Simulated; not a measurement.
Start from `C[N](C)[In]([OH])[Cl]` and change one atom or group to get `C[N](C)[InH][OH]`.

PBE0-D4/def2-TZVP geometries, multiplicity 1. Each molecule was computed in one conformer, which needn't be the lowest.

Elements past krypton have def2 core potentials.

```tsv
property	`C[N](C)[In]([OH])[Cl]`
LUMO energy (PBE0/def2-TZVPP) / eV	-1.67
LUMO energy (PBE/def2-TZVPP) / eV	-2.57
HOMO energy (ωB97M-V/def2-TZVPP) / eV	-8.74
HOMO–LUMO gap (PBE/def2-TZVPP) / eV	2.63
HOMO energy (PBE0/def2-TZVPP) / eV	-6.45
HOMO energy (PBE/def2-TZVPP) / eV	-5.20
```

Problem. Give the same properties after the change, and the shifts. (An estimate is asked.)

Solution. Computed: 
```csv
property,`C[N](C)[InH][OH]`,shift
LUMO energy (PBE0/def2-TZVPP) / eV,-0.81,0.86
LUMO energy (PBE/def2-TZVPP) / eV,-1.46,1.11
HOMO energy (ωB97M-V/def2-TZVPP) / eV,-8.23,0.51
HOMO–LUMO gap (PBE/def2-TZVPP) / eV,3.31,0.68
HOMO energy (PBE0/def2-TZVPP) / eV,-5.96,0.49
HOMO energy (PBE/def2-TZVPP) / eV,-4.77,0.43
```

With PBE0 the HOMO rises by 0.49 eV and the LUMO rises by 0.86 eV, so the gap widens by about 0.37 eV. PBE moves the HOMO by 0.43 eV and ωB97M-V by 0.51 eV.

Positive LUMOs are unbound, so they and the gaps depend on the basis.

Wall times of runs on species here (13 atoms): PBE0-D4/def2-TZVPP single point (2 runs), 1.6 to 1.7 s each; B97M-V/def2-TZVPP single point, 1.9 s; PBE0-D4/def2-TZVP relaxation (2 runs), 25 to 33 s each; PBE0-D4/def2-TZVP vibrational analysis, 60 s. They ran on one NVIDIA H100 GPU, with 2 threads of AMD EPYC 7R13. The hosts and some GPUs were shared, so the times are rough. The program was a development build.
